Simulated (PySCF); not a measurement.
vanadium atom (V), quartet.

The PySCF input:
```python
from pyscf import gto, scf
import numpy

mol = gto.Mole()
mol.atom = '''
    V     0.00000000    0.00000000    0.00000000
'''
mol.basis = 'def2-tzvpd'
mol.spin = 3
mol.verbose = 4
mol.build()
print('smallest overlap eigenvalue', numpy.linalg.eigvalsh(mol.intor('int1e_ovlp'))[0])

mf = scf.UHF(mol)
mf = mf.density_fit(auxbasis='def2-universal-jkfit')
mf.kernel()
```

Problem. What does this run give for the HOMO energy, <S^2>, number of basis functions, total energy, dipole moment?

Solution. 
```yaml
HOMO energy: -5.87 eV
"<S^2>": 3.762
number_of_basis_functions: 48
total_energy: -942.8723 Eh
dipole_moment: 0.00 D
```

These values belong to the state on which the SCF converged, which isn't shown to be the lowest.
